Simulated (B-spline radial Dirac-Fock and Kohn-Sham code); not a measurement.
The free radium atom: differential elastic cross section for positrons at 1.7 keV

Level of theory: relativistic (Dirac) partial waves in the static field of the Dirac-Fock atom, without polarisation or absorption potentials; a radial B-spline solver.

Input of the calculation (task.json; shells as n, l, electrons):

```json
{"items": [{
  "Z": 88,
  "q": 0,
  "cfg": [[1, 0, 2], [2, 0, 2], [2, 1, 6], [3, 0, 2], [3, 1, 6], [3, 2, 10], [4, 0, 2], [4, 1, 6], [4, 2, 10], [4, 3, 14], [5, 0, 2], [5, 1, 6], [5, 2, 10], [6, 0, 2], [6, 1, 6], [7, 0, 2]],
  "A": 226,
  "rrms": 5.7211,
  "do": "elastic",
  "energies": [[1700.0, 1]],
  "theta": [5, 10, 15, 20, 25, 30, 35, 40, 45, 50, 55, 60, 65, 70, 75, 80, 85, 90, 95, 100, 105, 110, 115, 120, 125, 130, 135, 140, 145, 150, 155, 160, 165, 170, 175]
}]}
```

Run with: `python xray2_run.py task.json out`

```tsv
θ (°)	dσ/dΩ (Å²/sr)
5	26.6
10	4.46
15	1.38
20	0.615
25	0.328
30	0.198
35	0.130
40	0.0901
45	0.0651
50	0.0487
55	0.0375
60	0.0296
65	0.0238
70	0.0196
75	0.0163
80	0.0138
85	0.0119
90	0.0103
95	0.00905
100	0.00805
105	0.00722
110	0.00654
115	0.00598
120	0.00551
125	0.00512
130	0.00479
135	0.00452
140	0.00429
145	0.00410
150	0.00394
155	0.00381
160	0.00371
165	0.00364
170	0.00358
175	0.00355
```

The total elastic cross section is 3.23 Å², the first transport cross section 0.171 Å² and the second, weighted with (3/2) sin²θ, 0.331 Å². The mean deflection is ⟨1 − cos θ⟩ = 0.0528, and 1.2 % of the collisions scatter beyond 90°.

Phase shifts modulo π (rad) for κ = −1 to −5: 1.254, -0.698, 0.172, 0.805, 1.273.
